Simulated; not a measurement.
`CC[O][SbH][CH3]` + CH₃NH₂ → `[CH3][SbH][CH2]N` + `CCO`  (formal exchange of groups at the Sb–O bond)

Gas-phase electronic energies from the program, PBE0-D4/def2-TZVP geometries. CCSD(T)/CBS is the MP2 limit (def2-TZVPP, def2-QZVPP) plus CCSD(T) − MP2 in def2-TZVPP, frozen cores. DFT in def2-TZVPP. B3LYP here is the variant with VWN-RPA as its local correlation; programs differ in this. Elements past krypton have def2 core potentials. For Sb outer-core shells are correlated without core-valence functions, which leaves a few kJ/mol of doubt a bond. Each species was taken in one conformer, which may not be the lowest.

(1) Is it downhill or uphill in electronic energy at CCSD(T)/CBS, and by how much? (Best estimate.)

(2) What do these levels give: r2SCAN-D4, B2PLYP, PBE0, B3LYP, CCSD(T)/def2-TZVPP, MP2/def2-QZVPP? (Estimate.)

Largest T1 diagnostic among the species: 0.013.

## Answers

(1) Computed: Uphill: ΔE = +0.37 eV.

(2) The program gave: r2SCAN-D4 0.34, B2PLYP 0.38, PBE0 0.28, B3LYP 0.38, CCSD(T)/def2-TZVPP 0.34, MP2/def2-QZVPP 0.35 eV.

In def2-TZVPP, CCSD(T) changes the Hartree–Fock value by −0.14 eV (the triples alone add −0.01 eV) and MP2 changes it by −0.16 eV.

Wall times of runs on species here: PBE0-D4/def2-TZVP vibrational analysis (2 runs), 25 to 63 s each. They ran on 2 threads (processor not recorded). Development build of the program.
